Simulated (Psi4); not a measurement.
Br$_{4}$Zr, singlet, at a GFN2-xTB geometry (such geometries of metal compounds can be far from the true shape) (all electrons, no relativity).

Here is a job for Psi4.
```
memory 2 GB

molecule {
0 1
  Zr    0.00000000    0.00000000    0.00000000
  Br    1.95511769   -0.53272077   -1.43766626
  Br    0.75325476    0.28348401    2.35061799
  Br   -1.05976936    2.10397017   -0.78953105
  Br   -1.64860309   -1.85473341   -0.12342069
}

set basis 3-21g
set scf_type pk

energy('b3lyp')
print_variables()
```

What nuclear repulsion energy does Psi4 1.11 with B3LYP/3-21G give?

2151.3398 Eh

Give the dipole moment at the level B3LYP/3-21G.

0.00 D

What number of basis functions does B3LYP/3-21G give?

131

Estimate the total energy that B3LYP/3-21G returns for this input.

-13771.8557 Eh
